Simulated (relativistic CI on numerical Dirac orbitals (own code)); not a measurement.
## Calculated levels, Bh⁴⁵⁺

These numbers are calculated, not measured: Dirac-Coulomb-Breit CI, separate exchange-only KLI orbitals for each configuration, model QED (radiative potential, 1s self-energy scaled to tabulated hydrogen-like ionisation energies), unscaled Slater integrals (own radial code, finite nucleus).

Configurations in the expansion (outside the closed core [Kr] 4d10): 4f14.5s2, 4f14.5s.5p, 4f14.5s.5d, 4f14.5s.5f, 4f14.5s.5g, 4f14.5p.5d, 4f13.5s2.5p, 4f14.5p2, 4f13.5p3, 4f14.5d2, 4f13.5p.5d2, 4f14.5f2, 4f13.5p.5f2, 4f14.5p.5f, 4f13.5p2.5f. Double excitations out of closed p, d and f shells are left out; levels of such configurations are missing from the list, as are those of other unlisted configurations, and high levels can miss mixing partners.

| No. | Configuration | Term | J | E (Ry) | % | Next component (%) |
| --- | --- | --- | --- | --- | --- | --- |
| 1 | 4f14.5s2 | 1S | 0 | 0.0000 | 100 |  |
| 2 | 4f14.5s.5p | 3P° | 0 | 6.6903 | 100 |  |
| 3 | 4f14.5s.5p | 3P° | 1 | 7.2246 | 71 | 29 1P° |
| 4 | 4f14.5p2 | 3P | 0 | 15.0962 | 68 | 32 1S |
| 5 | 4f14.5s.5p | 3P° | 2 | 21.6593 | 100 |  |
| 6 | 4f14.5s.5p | 1P° | 1 | 22.6415 | 71 | 29 3P° |
| 7 | 4f14.5p2 | 3P | 1 | 29.5548 | 100 |  |
| 8 | 4f14.5p2 | 1D | 2 | 29.6630 | 64 | 33 3P |
| 9 | 4f13.5s2.5p | 3D | 3 | 31.1902 | 56 | 29 3F |
| 10 | 4f13.5s2.5p | 3G | 4 | 31.2362 | 42 | 33 1G |
| 11 | 4f13.5s2.5p | 3G | 3 | 33.2957 | 74 | 18 1F |
| 12 | 4f14.5s.5d | 3D | 1 | 33.3803 | 100 |  |
| 13 | 4f13.5s2.5p | 3F | 2 | 33.3958 | 38 | 29 1D |
| 14 | 4f14.5s.5d | 3D | 2 | 33.6723 | 64 | 23 1D |
| 15 | 4f14.5s.5d | 3D | 3 | 36.0005 | 100 |  |
| 16 | 4f14.5s.5d | 1D | 2 | 36.4647 | 70 | 28 3D |
| 17 | 4f14.5p.5d | 3F° | 2 | 40.4829 | 75 | 20 1D° |
| 18 | 4f14.5p.5d | 3D° | 1 | 41.5133 | 52 | 31 1P° |
| 19 | 4f14.5p.5d | 3P° | 2 | 43.6628 | 48 | 34 3D° |
| 20 | 4f14.5p.5d | 3F° | 3 | 43.6957 | 49 | 28 1F° |
| 21 | 4f14.5p2 | 3P | 2 | 44.5978 | 65 | 35 1D |
| 22 | 4f14.5p2 | 1S | 0 | 45.1170 | 68 | 32 3P |
| 23 | 4f13.5s2.5p | 3G | 5 | 46.1582 | 100 |  |
| 24 | 4f13.5s2.5p | 1D | 2 | 46.2135 | 54 | 43 3D |
| 25 | 4f13.5s2.5p | 1F | 3 | 46.3301 | 43 | 40 3D |
| 26 | 4f13.5s2.5p | 3F | 4 | 46.4607 | 71 | 24 1G |
| 27 | 4f13.5s2.5p | 3D | 1 | 48.1529 | 100 |  |
| 28 | 4f13.5s2.5p | 3G | 4 | 48.3356 | 53 | 42 1G |
| 29 | 4f13.5s2.5p | 3F | 2 | 48.4430 | 54 | 34 3D |
| 30 | 4f13.5s2.5p | 3F | 3 | 48.5496 | 49 | 25 1F |
| 31 | 4f14.5s.5f | 3F° | 2 | 49.9560 | 100 |  |
| 32 | 4f14.5s.5f | 3F° | 3 | 49.9869 | 71 | 28 1F° |
| 33 | 4f14.5s.5f | 3F° | 4 | 50.6325 | 100 |  |
| 34 | 4f14.5s.5f | 1F° | 3 | 50.9028 | 69 | 29 3F° |
| 35 | 4f14.5p.5d | 3D° | 2 | 55.7937 | 51 | 26 1D° |
| 36 | 4f14.5p.5d | 3P° | 0 | 55.9692 | 100 |  |
| 37 | 4f14.5p.5d | 3P° | 1 | 56.0742 | 60 | 36 3D° |
| 38 | 4f14.5p.5d | 3F° | 3 | 56.1706 | 48 | 31 1F° |
| 39 | 4f14.5p.5f | 3G | 3 | 57.1644 | 73 | 19 1F |
| 40 | 4f14.5p.5f | 3F | 2 | 57.5856 | 46 | 31 1D |
| 41 | 4f14.5p.5d | 3F° | 4 | 57.9480 | 100 |  |
| 42 | 4f14.5p.5f | 3G | 4 | 58.0991 | 42 | 31 1G |
| 43 | 4f14.5p.5f | 3D | 3 | 58.1185 | 53 | 30 3F |
| 44 | 4f14.5p.5d | 3P° | 2 | 58.3527 | 46 | 40 1D° |
| 45 | 4f14.5p.5d | 3D° | 3 | 59.1143 | 60 | 40 1F° |

Energies count from the lowest computed level; ° marks odd parity.

The mean weight of the leading LS term, summed over parents, in these 45 levels is 69 %, and that of the leading jj configuration (from the same eigenvectors) 99 %, so jj coupling describes them better and the LS labels are nominal.

At this charge energies of transitions that change n are usually good to better than 1 %, and those within a shell (Δn = 0) to a few per cent.

LS names give the leading component of a level, which can be under half, so a name can repeat, a term be missing and a line seem to break the LS rules.

Run time: the calculation behind this needed 3.2 s of wall time on one thread of Intel Xeon Platinum 8259CL (Skylake/Cascade Lake). The host was shared with other jobs.
